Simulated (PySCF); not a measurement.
Isomers of [C7H7]+.

All values: CAM-B3LYP/def2-SVPD (PySCF) at GFN2-xTB geometries, gas phase, one conformer each. Core orbitals are frozen in the response; Δα² is half the sum of the squared differences of the principal polarisabilities.

(1) Rank by HOMO energy, lowest first.
A. `c1ccc[cH+]cc1`
B. `c1([cH+]c1C#CC)C`
C. `CC#CC1=C[CH+]C1`
D. `[CH3:1][C:2]#[C:3][CH2:4][c+:5]1[cH:6][cH:7]1` (charge +1) with C3–C4–C5–C6 84°
E. `[CH:1]#[C:2][C:3]1=[CH:4][CH2:5][C+:6]1[CH3:7]` (charge +1) with C3–C4–C5–C6 28°, C4–C5–C6–C7 133°, C2–C3–C6–C5 -169°
F. `C1[C+](C=CC1)C#C`

(2) Rank by HOMO–LUMO gap, highest first.
A. `[CH2:1]=[CH:2][C@@H:3]1[CH2:4][c+:5]2[cH:6][c:7]21` (charge +1) with C1–C2–C3–C4 -143°
B. `C1=CC=C[CH+]C=C1`
C. `[CH:1]#[C:2][C:3]1=[CH:4][CH2:5][C+:6]1[CH3:7]` (charge +1) with C3–C4–C5–C6 28°, C4–C5–C6–C7 133°, C2–C3–C6–C5 -169°
D. `[CH2:1]=[CH:2][c:3]1[cH:4][c+:5]1[CH:6]=[CH2:7]` (charge +1) with C1–C2–C3–C4 180°, C4–C5–C6–C7 0°
E. `C#C[C+]1C=CCC1`
F. `C1(C#CC)C[CH+]C=1`

(3) Rank by polarisability anisotropy Δα, lowest first.
A. `[CH3:1][C:2]#[C:3][CH2:4][c+:5]1[cH:6][cH:7]1` (charge +1) with C3–C4–C5–C6 84°
B. `C1=CC=C[CH+]C=C1`
C. `[CH:1]#[C:2][C:3]1=[CH:4][CH2:5][C+:6]1[CH3:7]` (charge +1) with C3–C4–C5–C6 28°, C4–C5–C6–C7 133°, C2–C3–C6–C5 -169°
D. `C#C[C+]1C=CCC1`
E. `[CH2:1]=[CH:2][C@@H:3]1[CH2:4][c+:5]2[cH:6][c:7]21` (charge +1) with C1–C2–C3–C4 -143°
F. `[CH2:1]=[CH:2][c:3]1[cH:4][c+:5]1[CH:6]=[CH2:7]` (charge +1) with C1–C2–C3–C4 180°, C4–C5–C6–C7 0°

Results:

(1) A (-15.01 eV), F (-14.38 eV), C (-14.19 eV), E (-14.06 eV), B (-13.72 eV), D (-13.37 eV).

(2) B (8.33 eV), C (8.09 eV), D (7.69 eV), A (7.15 eV), E (6.84 eV), F (6.66 eV).

(3) E (5.53 Å³), A (6.05 Å³), B (7.30 Å³), C (7.99 Å³), F (10.37 Å³), D (11.56 Å³).

All values together:

```csv
SMILES,HOMO (eV),LUMO (eV),α (Å³),Δα (Å³)
C#C[C+]1C=CCC1,-14.38,-7.55,11.91,11.56
C=C[C@@H]1C[c+]2cc21,-13.70,-6.55,10.28,5.53
CC#Cc1[cH+]c1C,-13.72,-5.88,12.01,11.93
C#CC1=CC[C+]1C,-14.06,-5.97,11.09,7.99
C=Cc1c[c+]1C=C,-13.86,-6.17,11.93,10.37
CC#CC1=C[CH+]C1,-14.19,-7.53,12.88,15.01
CC#CC[c+]1cc1,-13.37,-5.30,10.83,6.05
c1ccc[cH+]cc1,-15.01,-6.67,10.89,7.30
```

Conformers: `[CH2:1]=[CH:2][C@@H:3]1[CH2:4][c+:5]2[cH:6][c:7]21` (charge +1) with C1–C2–C3–C4 -143°; `[CH:1]#[C:2][C:3]1=[CH:4][CH2:5][C+:6]1[CH3:7]` (charge +1) with C3–C4–C5–C6 28°, C4–C5–C6–C7 133°, C2–C3–C6–C5 -169°; `[CH2:1]=[CH:2][c:3]1[cH:4][c+:5]1[CH:6]=[CH2:7]` (charge +1) with C1–C2–C3–C4 180°, C4–C5–C6–C7 0°; `[CH3:1][C:2]#[C:3][CH2:4][c+:5]1[cH:6][cH:7]1` (charge +1) with C3–C4–C5–C6 84°.

Timing: 8 timed runs behind this (TDDFT CAM-B3LYP/def2-SVPD; inputs of 14 atoms) took 20 to 44 s of wall time each (median 29 s), on one thread of Arm Neoverse V1 or Intel Xeon Platinum 8375C (where recorded). Some hosts were shared with other jobs.
